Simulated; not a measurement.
Reactions of `C[SiH2][AlH][F]`.

Isolated molecules relaxed with PBE0-D4/def2-TZVP; ΔE leaves out vibrations. CCSD(T)/CBS adds triple-zeta CCSD(T) − MP2 to the extrapolated MP2 energy (def2 sets, frozen cores). This one scheme is used for every species. For Ge outer-core shells are correlated without core-valence functions, which leaves a few kJ/mol of doubt a bond. Scalar relativity is left out up to krypton. One conformer a species, not always the lowest.

Order these by ΔE at CCSD(T)/CBS, lowest first. (Estimate.)
A. `C[SiH2][AlH][F]` + `BC` → `C[BH][AlH][SiH2]C` + H–F
B. `C[SiH2][AlH][F]` + CH₃SH → `C[S][AlH][F]` + `C[SiH3]`
C. `C[SiH2][AlH][F]` + `CNC` → `C[N](C)[AlH][F]` + `C[SiH3]`
D. `C[SiH2][AlH][F]` → `[F][AlH2]` + `C[SiH]`
E. `C[SiH2][AlH][F]` + `OBB(O)F` → `O[B](F)[AlH][F]` + `C[SiH2]BO`
F. `C[SiH2][AlH][F]` + `B[CH](O)[GeH3]` → `BC(O)[SiH2]C` + `[F][AlH][GeH3]`
G. `C[SiH2][AlH][F]` + `B[C](=C)[AlH][CH3]` → `[CH3][AlH][AlH][F]` + `BC(=C)[SiH2]C`

B (-113.1 kJ/mol), C (-98.7 kJ/mol), F (-36.8 kJ/mol), G (+0.8 kJ/mol), E (+29.2 kJ/mol), A (+218.3 kJ/mol), D (+233.4 kJ/mol).

Largest T1 diagnostic: 0.014, for `OBB(O)F`.

Wall-clock times of runs on species here (2 to 15 atoms): PBE0-D4/def2-TZVP relaxation (20 runs), 0.76 s to 5.3 min each; PBE0-D4/def2-TZVP vibrational analysis (17 runs), 1.2 s to 5.9 min each. They ran on 2 to 4 threads of various AMD EPYC, Arm Neoverse and Intel Xeon processors (where recorded). Some hosts were shared, and the program was a development build.
